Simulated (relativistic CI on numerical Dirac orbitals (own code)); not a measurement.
Calculated at this level of theory: Dirac-Coulomb-Breit CI, separate exchange-only KLI orbitals for each configuration, model QED (radiative potential, 1s self-energy scaled to tabulated hydrogen-like ionisation energies up to Z = 110 and extrapolated), unscaled Slater integrals (own radial code, finite nucleus).

The strongest absorption lines from the ground level of an ion, among the configurations computed and to levels below about 2550 eV (vacuum wavelength in nm, gf): 0.78248 (0.00066), 0.79754 (0.0011), 1.1496 (0.59).

Task: Which ion is it?
A. Rg XC
B. Og XCVII
C. Bk LXXVI
D. Rg LXXXVIII

Result: A. Rg XC has 22 electrons and the ground level 3s2.3p6.3d4 3P_0; the strongest line goes to 3s2.3p5.3d5 3D°_1. The pattern of lines fixes the number of electrons, and along that sequence the line energies rise steadily with the charge (about as its square where n changes within one kind of shell, about linearly where n is kept but much faster in heavy ions where fine structure, which grows about as Z⁴, sets the gap, and irregularly where shells cross), which fixes Z. Configurations outside the model, such as inner-shell arrays, can give stronger lines. At this charge energies of transitions that change n are usually good to better than 1 %, and those within a shell (Δn = 0) to a few per cent.

LS names give the leading component of a level, which can be under half, so a name can repeat, a term be missing and a line seem to break the LS rules.

Time and hardware: the run behind this needed 2.1 s on one thread (processor not recorded).
